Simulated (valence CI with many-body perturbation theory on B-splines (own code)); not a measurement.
# Og53+: electric-dipole lines

Method: configuration interaction combined with many-body perturbation theory (CI+MBPT): five valence electrons over a frozen Dirac-Fock core [Kr] 4d10 4f14, radial functions for each j: 9 s, 9 p, 8 d, 6 f, 3 g, 1 h, with the one-electron correlation potential Σ1 (screened to all orders), the two-electron term Σ2, the three-electron term Σ3, Breit, model QED; selected single and double excitations, second order for the rest (own B-spline code, finite nucleus).

The last digits are not significant, and no measured levels were compared; by estimate large intervals hold to a few tenths of a per cent, small ones and those within an open d or f shell to about a per cent. The list stops below the first excitations out of the core. The start configuration was taken from a lighter ion of the sequence.

Lines 1 to 7 of 7 in falling wavelength, among levels below 420.23 eV, chosen from the strongest by gf and those to the six lowest levels. Wavelengths and rates use the calculated energies. Electric multipoles are in the length gauge, E1 and E2 with the static RPA response of the core. Weak lines are less certain than strong ones. Lines between different terms over intervals too small for the method are left out, as are lines whose strength nearly cancels.

Levels are named by their leading jj configuration (3d3/2^4 stands for four electrons in 3d with j = 3/2), which in mixed levels can hold well under half, so a name can repeat and another be missing.

| λ vac (Å) | Upper | Lower | A (s⁻¹) | log gf | Branch % |
| --- | --- | --- | --- | --- | --- |
| 100.1 | (5s^2 5p1/2 5p3/2^2) J=3/2 | (5s^2 5p1/2^2 5d5/2) J=5/2 | 1.41e+06 | -5.07 | 0.3 |
| 96.66 | (5s^2 5p1/2 5p3/2^2) J=5/2 | (5s^2 5p1/2^2 5d5/2) J=5/2 | 4.53e+06 | -4.42 | 1.2 |
| 65.15 | (5s^2 5p1/2^2 5d3/2) J=3/2 | (5s^2 5p1/2^2 5p3/2) J=3/2 | 7.40e+10 | -0.73 | 100.0 |
| 64.59 | (5s^2 5p1/2 5p3/2^2) J=3/2 | (5s^2 5p1/2^2 5d3/2) J=3/2 | 1.91e+05 | -6.32 | 0.0 |
| 63.14 | (5s^2 5p1/2 5p3/2^2) J=5/2 | (5s^2 5p1/2^2 5d3/2) J=3/2 | 3.54e+07 | -3.90 | 9.4 |
| 61.01 | (5s^2 5p1/2 5p3/2^2) J=1/2 | (5s^2 5p1/2^2 5d3/2) J=3/2 | 4.25e+07 | -4.32 | 9.0 |
| 47.98 | (5s^2 5p1/2^2 5d5/2) J=5/2 | (5s^2 5p1/2^2 5p3/2) J=3/2 | 1.19e+12 | 0.39 | 100.0 |

Run time: the calculation behind this took 80 s of wall time on one thread of Intel Xeon 6975P-C (Granite Rapids). The host was shared with other jobs, which can slow a run.
